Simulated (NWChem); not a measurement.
System: B2H6; SMILES of its parts B.B

The following NWChem deck was run.

```
start job
memory heap 200 mb stack 900 mb global 1100 mb
geometry units angstroms noautoz
  B      0.000000     0.881162     0.000000
  B      0.000000    -0.881162     0.000000
  H      0.000000     0.000000     0.993682
  H      1.051262     1.467041     0.000000
  H     -1.051262     1.467041     0.000000
  H      0.000000     0.000000    -0.993682
  H      1.051262    -1.467041     0.000000
  H     -1.051262    -1.467041     0.000000
end
basis spherical
  * library def2-svp
end
dft
  xc xwpbe 1.00 cpbe96 1.0 hfexch 1.00
  cam 0.05 cam_alpha 0.0 cam_beta 1.0
  iterations 150
  vectors input atomic output neutral.movecs
end
task dft energy
charge 1
dft
  odft
  mult 2
  vectors input atomic output cation.movecs
end
task dft energy
```

The geometry was optimised at PBE0/def2-SVP.

Ions are spin-unrestricted doublets at the neutral geometry; other ion states weren't tried. Functional: LC-ωPBE (HJS hole) with def2-SVP; the question gives the range parameter ω in 1/bohr.

Q: Predict the main results of this run. (LC-wPBE (HJS exchange hole, range parameter 0.05 per bohr)/def2-SVP, vertical spin-unrestricted ions.) Quantities: vertical ionisation energy, ΔSCF (eV); −ε(HOMO) (eV).

A: 
| Item | Result |
|---|---|
| vertical ionisation energy, ΔSCF (eV) | 11.24 |
| −ε(HOMO) (eV) | 8.46 |
